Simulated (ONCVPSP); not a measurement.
# Logarithmic derivatives: Am, ONCV

```json
{"Element": "Am (Z = 95)", "Generator": "ONCVPSP 4.0.1", "Type": "optimised norm-conserving Vanderbilt (ONCV)", "Functional": "PBEsol", "Relativity": "scalar-relativistic", "Frozen core": "[Xe] 4f14 5d10", "Valence charge": "17", "Reference configuration": "5f7 6s2 6p6 7s2", "Partial waves": "6s+7s: rc 2.30 bohr, ncon 4, nbas 7, qcut 4.8 1/bohr, 2 projectors; 6p: rc 2.25 bohr, ncon 5, nbas 9, qcut 7.1 1/bohr, 2 projectors, debl 3.6 Ha; d scattering state at 0.02 Ha: rc 1.80 bohr, ncon 4, nbas 8, qcut 5.9 1/bohr, 1 projector; 5f: rc 1.30 bohr, ncon 4, nbas 9, qcut 15 1/bohr, 2 projectors, debl 1.7 Ha", "Local potential": "polynomial inside 1.25 bohr (lpopt 5, dvloc0 1 Ha)", "Core correction": "none"}
```

In the d channel the program set the typed energies aside and used 0.050 Ha.

The phase is arctan(r·R′/R) of the radial function R(r), unwrapped; energies in Ha, scanned from -3 to 5 Ha. A pole is an energy at which the radial function vanishes at the test radius. The pseudo phase is shifted by a multiple of π to meet the all-electron one at the reference energy, and phase errors are pseudo minus all-electron; the curves can meet again beyond the range given. Levels narrower than the energy grid can be missing from the lists of poles.

```json
{"channel": "s", "radius (bohr)": "2.34", "reference energy (Ha)": "-0.14", "poles, all-electron": "-1.69, 3.32", "poles, pseudo": "-1.69, 3.26", "unbroken range about the reference energy with phases within 0.05 rad": "below 4.8", "phase error 1 Ha above the reference energy (rad)": "-0.001"}
{"channel": "p", "radius (bohr)": "2.28", "reference energy (Ha)": "-0.84", "poles, all-electron": "-0.27", "poles, pseudo": "-0.27", "unbroken range about the reference energy with phases within 0.05 rad": "the whole range", "phase error 1 Ha above the reference energy (rad)": "-0.000"}
{"channel": "d", "radius (bohr)": "1.83", "reference energy (Ha)": "0.05", "poles, all-electron": "3.53", "poles, pseudo": "1.28, 4.58", "unbroken range about the reference energy with phases within 0.05 rad": "below 0.6", "phase error 1 Ha above the reference energy (rad)": "-0.143"}
{"channel": "f", "radius (bohr)": "1.32", "reference energy (Ha)": "-0.09", "poles, all-electron": "2.01", "poles, pseudo": "2.01", "unbroken range about the reference energy with phases within 0.05 rad": "the whole range", "phase error 1 Ha above the reference energy (rad)": "-0.000"}
```

Note: ghosts flagged at negative energy: s at -87.5 eV; GHOST(+) flagged for d at 35.9 eV, p at 82.3 eV. A true bound ghost makes a file unfit for plane-wave use.

Phases in the d channel:

```tsv
E (Ha)	all-electron	pseudo
-2.98	1.293	1.250
-2.54	1.248	1.212
-2.10	1.193	1.159
-1.66	1.117	1.083
-1.22	0.997	0.963
-0.78	0.784	0.753
-0.34	0.366	0.350
0.10	-0.315	-0.316
0.54	-0.864	-0.899
0.98	-1.148	-1.266
1.42	-1.300	-1.996
1.86	-1.393	-4.267
2.30	-1.457	-4.464
2.74	-1.505	-4.549
3.18	-1.544	-4.604
3.62	-1.578	-4.644
4.06	-1.609	-4.678
4.50	-1.641	-4.707
4.94	-1.675	-4.735
```

The phases are scanned on a grid, which can step over a narrow ghost, so a range of agreement may be shorter than given.

Run time: the ONCVPSP run behind this needed 5.8 s of wall time on one thread (processor not recorded).
